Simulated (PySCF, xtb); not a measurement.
In(H)2(Me)(AsH3) (CH₈AsIn), SMILES [AsH3].[CH3][InH2] (of its parts, which are bonded in the computed structure), neutral, multiplicity 1.

Harmonic wavenumbers (cm⁻¹) from GFN2-xTB run with xtb 6.7.1 at its own minimum, in rising order: 34, 47, 80, 93, 98, 153, 251, 328, 442, 462, 629, 654, 659, 959, 1005, 1016, 1225, 1412, 1440, 1447, 1493, 1898, 1961, 2010, 2959, 2964, 2971.

Q: What does PBE-D3(BJ)/def2-SVP in PySCF give at its own minimum? (The exact figures need the calculation; the answer reports its results.)

A: 51, 53, 67, 99, 137, 204, 308, 352, 465, 479, 586, 671, 703, 884, 978, 978, 1129, 1385, 1386, 1680, 1684, 2167, 2194, 2196, 2979, 3082, 3096. Paired by order, the mean absolute difference is 76 cm⁻¹ and the zero-point energies are 41.0 and 42.9 kcal/mol.
